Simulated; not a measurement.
The gradient vanishes at this geometry of ReO2H3.

```xyz
6

Re    -0.0451    -0.0451     0.1459
H     -0.1303    -0.1303     1.8313
H      1.4693     0.1654    -0.5806
H      0.1654     1.4693    -0.5806
O     -1.6603     0.2009    -0.4080
O      0.2009    -1.6603    -0.4080
```
Charge 0, spin multiplicity 1.

Is this stationary point a minimum or a saddle point for PBE-D3(BJ)/def2-TZVP with def2 ECPs, restricted? Give the evidence from the Hessian.

First-order saddle, 697i cm⁻¹. Modes (cm⁻¹): 697i, 382, 596, 679, 780, 842, 940, 958, 1124, 1908, 1962, 2038. The lowest imaginary mode moves mainly H4, H3. Stepping along it and relaxing lowers the energy by 227.8 kJ/mol: the bonds are kept, in a shape that is five-coordinate with largest angles of 126° and 121° (that point against this one: the same bond angles differing by up to 58°), and the point group is then C2v (minimum). The finite-difference Hessian keeps the D3 coordination weights fixed. Spin–orbit coupling is left out, which matters for heavy atoms.
